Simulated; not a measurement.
Series: Si29H36 with surface Si-H replaced by Si-OCH3. Isolated molecules, 0 K electronic values unless said otherwise. Each species was relaxed from one start; no search for lower structures was made at this level.

Computed with PBE0-D3(BJ)/def2-SVP // PBE-D3(BJ)/def2-SVP.

```csv
species,LUMO (eV),vertical electron affinity (Delta-SCF) (eV),HOMO–LUMO gap (eV)
0 of 12 monohydride sites (Si29H36 nanodot),-1.82,0.94,5.35
"1 of 12 monohydride sites (Si29H35(OCH3)1 nanodot, groups spread as far apart as possible)",-1.85,0.98,5.12
"2 of 12 monohydride sites (Si29H34(OCH3)2 nanodot, groups spread as far apart as possible)",-1.91,1.05,4.97
"4 of 12 monohydride sites (Si29H32(OCH3)4 nanodot, groups spread as far apart as possible)",-1.89,–,4.91
```
